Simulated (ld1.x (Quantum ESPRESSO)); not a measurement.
Po: excitation energies, all-electron against PAW

- Element: polonium
- Generator: ld1.x (Quantum ESPRESSO) 7.5
- Type: PAW
- Functional: PBE
- Relativity: fully relativistic
- Frozen core: [Xe] 4f14
- Valence charge: 16
- Reference configuration: 5d10 6s2 6p3 (charge +1)
- Partial waves: 6s (bound): rcut 1.75, rcutus 1.85 bohr; 6s channel at -1.5 Ry: rcut 1.75, rcutus 1.85 bohr; 6p (bound): rcut 1.65, rcutus 2.00 bohr; 6p channel at -0.45 Ry: rcut 1.65, rcutus 2.00 bohr; 5d (bound): rcut 1.70, rcutus 1.95 bohr; 5d channel at 1.7 Ry: rcut 1.70, rcutus 1.95 bohr
- Local potential: all-electron potential smoothed inside 1.75 bohr (lloc = -1)
- Core correction: Bessel-smoothed model core, default radius (core density twice the valence density)
- Augmentation charge: BESSEL, radius 1.70 bohr

Open shells are filled in proportion to 2j + 1 (rel_dist='average').

Energies are relative to the spin-unpolarised reference configuration 5d10 6s2 6p3; without spin polarisation the order of configurations can differ from experiment.

```
valence configuration  charge  ΔE all-electron (eV)  error AE − PS (meV)
         5d10 6s2 6p4       0                -9.386                  0.0
         5d10 6s2 6p1      +3                42.945                 -2.9
         5d10 6s0 6p6       0                13.256                 -3.4
         5d10 6s1 6p4      +1                11.865                 -1.9
         5d10 6s2 6p0      +4                77.828                 -9.9
```

Task: What are ΔE and the potential's error for 5d10 6s2 6p2?

Result: ΔE = 17.197 eV all-electron; the error (AE − PS) is -0.6 meV.

Task: What are ΔE and the potential's error for 5d10 6s2 6p4.3?

Result: ΔE = -10.823 eV all-electron; the error (AE − PS) is +0.1 meV.

The ghost test of this file was not conclusive.

Cost: the run behind this took 3.2 s (wall time) on one thread (processor not recorded).
